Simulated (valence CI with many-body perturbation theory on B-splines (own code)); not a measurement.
From CI to CI+MBPT in U¹⁰⁺

Computed by valence CI with perturbative core correlation (CI+MBPT): four valence electrons over a frozen Dirac-Fock core [Xe] 4f14 5d10, radial functions for each j: 8 s, 8 p, 9 d, 9 f, 6 g, 3 h, 2 i, with the one-electron correlation potential Σ1, the two-electron term Σ2, the three-electron term Σ3, Breit, model QED; selected CI, second order for the rest, scaled by the run's own slope (own B-spline code, finite nucleus).

No measured levels were compared; by estimate levels hold to about 250 cm⁻¹ or 0.2 % of their energy and the worst to 1 %, as in measured heavy ions of charge 2 to 7; those with d or f electrons hold less well. Core correlation moves these levels by up to 20000 cm⁻¹, and in measured spectra 5 to 20 % of such shifts remained as error; rates that hang on mixing are uncertain with them.

Each rung adds one term. CI alone is the Dirac-Coulomb CI over the frozen core; QED comes last and gives the full result, which names the levels. Energies are above (6s^2 6p1/2^2) J=0 on the same rung, in eV.

Levels are named by their leading jj configuration (3d3/2^4 stands for four electrons in 3d with j = 3/2), which in mixed levels can hold well under half, so a name can repeat and another be missing.

| Level | CI alone | Σ1 | Σ2 | Σ3 | Breit | QED | Full |
| --- | --- | --- | --- | --- | --- | --- | --- |
| (6s^2 6p1/2 6p3/2) J=1 | 11.925 | +0.3291 | +0.1675 | +0.0278 | -0.1405 | +0.0075 | 12.316 |
| (6s^2 6p1/2 6p3/2) J=2 | 12.797 | +0.3336 | +0.0718 | +0.0675 | -0.1462 | +0.0059 | 13.130 |
| (5f5/2 6s^2 6p1/2) J=3 | 19.198 | +0.1718 | -1.3068 | -0.0125 | -0.3063 | -0.0445 | 17.700 |
| (5f5/2 6s^2 6p1/2) J=2 | 20.431 | +0.1911 | -1.3009 | -0.0548 | -0.3046 | -0.0431 | 18.918 |
| (5f7/2 6s^2 6p1/2) J=3 | 20.731 | +0.2772 | -1.3520 | -0.0038 | -0.3390 | -0.0386 | 19.275 |
| (5f7/2 6s^2 6p1/2) J=4 | 21.018 | +0.2807 | -1.2462 | -0.0651 | -0.3449 | -0.0399 | 19.603 |
| (6s^2 6p3/2^2) J=2 | 25.755 | +0.6603 | +0.2112 | +0.0522 | -0.2867 | +0.0127 | 26.404 |
| (6s^2 6p3/2^2) J=0 | 28.146 | +0.6829 | +0.0642 | +0.0374 | -0.2855 | +0.0125 | 28.657 |
| (5f5/2 6s^2 6p3/2) J=3 | 31.916 | +0.5097 | -1.1129 | +0.0406 | -0.4443 | -0.0375 | 30.872 |
| (5f5/2 6s^2 6p3/2) J=4 | 32.657 | +0.5562 | -1.1042 | +0.0005 | -0.4605 | -0.0358 | 31.613 |
| (5f5/2 6s^2 6p3/2) J=2 | 33.002 | +0.5132 | -1.1958 | -0.0143 | -0.4434 | -0.0378 | 31.824 |
| (5f5/2 6s^2 6p3/2) J=1 | 33.682 | +0.5219 | -1.2732 | -0.0341 | -0.4427 | -0.0381 | 32.416 |
| (5f7/2 6s^2 6p3/2) J=5 | 33.479 | +0.6209 | -1.0951 | -0.0478 | -0.4785 | -0.0323 | 32.447 |
| (5f7/2 6s^2 6p3/2) J=3 | 33.505 | +0.6105 | -1.1601 | +0.0171 | -0.4772 | -0.0328 | 32.463 |
| (5f7/2 6s^2 6p3/2) J=4 | 34.182 | +0.5731 | -1.1241 | -0.0688 | -0.4750 | -0.0364 | 33.051 |
| (6s 6p1/2^2 6p3/2) J=2 | 32.197 | +0.5300 | +0.6174 | +0.0278 | -0.0623 | -0.1473 | 33.162 |
| (5f7/2 6s^2 6p3/2) J=2 | 35.450 | +0.6246 | -1.2158 | -0.0990 | -0.4807 | -0.0338 | 34.245 |
| (6s 6p1/2^2 6p3/2) J=1 | 35.850 | +0.5830 | -0.0194 | +0.0192 | -0.0664 | -0.1423 | 36.224 |
| (5f5/2^2 6s^2) J=4 | 40.278 | +0.3368 | -2.7233 | -0.0011 | -0.5978 | -0.0869 | 37.206 |
| (5f5/2^2 6s^2) J=2 | 41.092 | +0.3593 | -2.7434 | +0.0025 | -0.5983 | -0.0860 | 38.026 |
| (5f5/2 5f7/2 6s^2) J=5 | 41.038 | +0.4319 | -2.6988 | -0.0004 | -0.6298 | -0.0821 | 38.059 |
| (5f5/2 6s 6p1/2^2) J=2 | 38.992 | +0.4222 | -0.7669 | -0.0080 | -0.2234 | -0.1913 | 38.224 |
| (5f5/2 5f7/2 6s^2) J=3 | 41.647 | +0.4379 | -2.7133 | +0.0052 | -0.6253 | -0.0818 | 38.670 |
| (5f5/2 6s 6p1/2^2) J=3 | 39.585 | +0.3960 | -0.8382 | -0.0278 | -0.2309 | -0.1939 | 38.690 |
| (5f5/2 5f7/2 6s^2) J=4 | 41.708 | +0.4358 | -2.6572 | -0.0082 | -0.6264 | -0.0819 | 38.770 |
| (5f7/2^2 6s^2) J=6 | 41.750 | +0.5081 | -2.6734 | -0.0016 | -0.6562 | -0.0786 | 38.848 |
| (5f7/2^2 6s^2) J=4 | 42.666 | +0.5413 | -2.5939 | -0.0202 | -0.6559 | -0.0763 | 39.861 |
| (5f7/2 6s 6p1/2^2) J=4 | 40.776 | +0.4781 | -0.8310 | -0.0443 | -0.2636 | -0.1906 | 39.924 |
| (5f5/2 5f7/2 6s^2) J=2 | 43.241 | +0.4441 | -2.7245 | -0.0224 | -0.6170 | -0.0816 | 40.240 |
| (5f5/2^2 6s^2) J=0 | 43.400 | +0.3995 | -2.8483 | +0.0268 | -0.5992 | -0.0840 | 40.294 |
| (5f5/2 5f7/2 6s^2) J=1 | 43.722 | +0.4550 | -2.8326 | +0.0274 | -0.6194 | -0.0818 | 40.670 |

The middle columns are the shifts that each term adds.

(1) How does the ionisation energy move along the ladder, and which term matters most?

## Answers

(1) CI alone 157.09, + Σ1 159.27, + Σ2 158.90, + Σ3 158.87, + Breit 158.65, + QED 158.66 eV. The largest step is Σ1, 2.18 eV. NIST lists 158 ± 2.4 eV (theoretical).

Timing: a run of the calculation behind this took 7.8 min on one thread of Intel Xeon at 2.3 GHz. The host was shared, so the time is rough.
